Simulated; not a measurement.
Reactions of C5H12S, SMILES `CCCCCS`.

Computed with an electronic-structure code on PBE0-D4/def2-TZVP structures; ΔE is electronic, products minus reactants. CCSD(T)/CBS adds triple-zeta CCSD(T) − MP2 to the extrapolated MP2 energy (def2 sets, frozen cores). This one scheme is used for every species. DFT in def2-TZVPP. Each species was taken in one conformer, which may not be the lowest.

```tsv
reaction	r2SCAN-D4 (kJ/mol)	CCSD(T)/CBS(def2) (kJ/mol)
`CCCCCS` → `CC(C)CCS`	-5	-6
`CCCCCS` + `NBO` → `OBNCS` + `CCCC`	31	36
`CCCCCS` + H₂S → `CCCCS` + CH₃SH	10	13
`CCCCCS` + `CCC` → `CCCCCCCS` + CH₄	-5	-6
`CCCCCS` + `CC` → `CCCCC` + `CCS`	2	2
`CCCCCS` + `C#CO` → `C#COCCS` + `CCC`	23	30
`CCCCCS` + `CCCCCC` → `CCCCCCCCC` + `CCS`	8	7
`CCCCCS` + H₂S → `SCCCS` + `CC`	7	10
`CCCCCS` + H₂ → `CCCCS` + CH₄	-71	-69
`CCCCCS` + `CCC` → `CCCCCC(C)C` + H₂S	-10	-15
```

Largest T1 diagnostic: 0.013, for `C#CO`.

Wall times of runs on species here: PBE0-D4/def2-TZVP vibrational analysis (12 runs), 0.15 s to 4.7 min each. They ran on 2 to 4 threads of various Arm Neoverse and Intel Xeon processors (where recorded). Some shared hosts; development build.
